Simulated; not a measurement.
Values are calculated unless marked as measured or tabulated.
All-electron atom: Cf LXVIII in [Ar] 3d10 4s2 4p1. Code: a radial shooting solver on a logarithmic mesh with Libxc functionals. Model: scalar-relativistic Kohn-Sham, PBE, spin-polarised, spherical densities, finite nucleus; open shells are filled with parallel spins first (spin-orbit coupling, left out, can overturn this in heavy ions); Fermi nuclear charge, rms radius 5.84 fm (estimated from 0.836 A^(1/3) + 0.57 fm).

Unscreened Slater integrals over Kohn-Sham orbitals (hartree). They are taken over the spin-up orbitals. Empty in this configuration: 4d.

| integral | value |
|---|---|
| F0(4p,4p) | 3.2771 |
| F2(4p,4p) | 1.6881 |
| F0(4p,4s) | 3.3535 |
| G1(4p,4s) | 2.2253 |
| F0(4p,3d) | 4.1306 |
| F2(4p,3d) | 1.2374 |
| G1(4p,3d) | 0.39940 |
| G3(4p,3d) | 0.40908 |
| F0(4p,3p) | 4.0627 |
| F2(4p,3p) | 1.3142 |
| G0(4p,3p) | 0.36374 |
| G2(4p,3p) | 0.43451 |
| F0(4p,4d) | 3.2976 |
| F2(4p,4d) | 1.6695 |
| G1(4p,4d) | 2.0512 |
| G3(4p,4d) | 1.3227 |
| F0(4s,4s) | 3.4403 |
| F0(4s,3d) | 4.2763 |
| G2(4s,3d) | 0.43615 |
| F0(4s,3p) | 4.2027 |
| G1(4s,3p) | 0.44793 |
| F0(4s,4d) | 3.3790 |
| G2(4s,4d) | 1.6693 |
| F0(3d,3d) | 7.2945 |
| F2(3d,3d) | 3.7483 |
| F4(3d,3d) | 2.4193 |
| F0(3d,3p) | 6.8379 |
| F2(3d,3p) | 3.2867 |
| G1(3d,3p) | 3.5700 |
| G3(3d,3p) | 2.3712 |
| F0(3d,4d) | 4.2298 |
| F2(3d,4d) | 1.3268 |
| F4(3d,4d) | 0.68162 |
| G0(3d,4d) | 0.41564 |
| G2(3d,4d) | 0.54480 |
| G4(3d,4d) | 0.43394 |
| F0(3p,3p) | 6.5820 |
| F2(3p,3p) | 3.2738 |
| F0(3p,4d) | 4.1204 |
| F2(3p,4d) | 1.3204 |
| G1(3p,4d) | 0.32620 |
| G3(3p,4d) | 0.34659 |
| F0(4d,4d) | 3.3319 |
| F2(4d,4d) | 1.6840 |
| F4(4d,4d) | 1.1508 |

Derived for the open shells (J is the average intra-shell exchange parameter used in DFT+U). 4p: J = F2/5 = 0.3376 hartree.

Timing: the run behind this took 0.2 s on one thread (processor not recorded).
